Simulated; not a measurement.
All-electron atom: Db14+ in [Rn] 5f5. Method: non-relativistic Kohn-Sham, LB94 model potential, spin-polarised, spherical densities, point nucleus; open shells are filled with parallel spins first (spin-orbit coupling, left out, can overturn this in heavy ions); relativity is left out, which matters for an element this heavy; computed with a radial shooting solver on a logarithmic mesh with Libxc functionals.

Normalised radial functions P(r) = r R(r), r in bohr:

r	5d down	6p up
0.001717	0.0001	0.0046
0.002272	0.0002	0.0078
0.00303	0.0006	0.0134
0.004009	0.0013	0.0222
0.005348	0.0029	0.0367
0.007075	0.0062	0.0585
0.009437	0.0136	0.0914
0.01249	0.0284	0.1347
0.01665	0.0582	0.1881
0.02204	0.1118	0.2369
0.02939	0.2052	0.2579
0.03889	0.3402	0.2124
0.05186	0.5062	0.0651
0.06862	0.6235	-0.1561
0.09153	0.5623	-0.3397
0.1211	0.2027	-0.2863
0.1615	-0.4112	0.0773
0.2137	-0.8545	0.4495
0.285	-0.6292	0.3489
0.3771	0.2970	-0.2697
0.503	1.2587	-0.6925
0.6656	1.4512	-0.2225
0.8877	0.9261	0.7483
1.175	0.3504	1.1502
1.567	0.0701	0.7672
2.073	0.0069	0.2572
2.765	0.0002	0.0361
3.658	0.0000	0.0019

5d down: eigenvalue -483.81 eV, 2 radial nodes at r = 0.134, 0.349 bohr, <r> = 0.648 bohr, 90 % of the charge inside 0.925 bohr. 6p up: eigenvalue -268.11 eV, 4 radial nodes at r = 0.0567, 0.154, 0.338, 0.712 bohr, <r> = 1.19 bohr, 90 % of the charge inside 1.65 bohr.

The calculation behind this needed 0.32 s of wall time on one thread (processor not recorded).
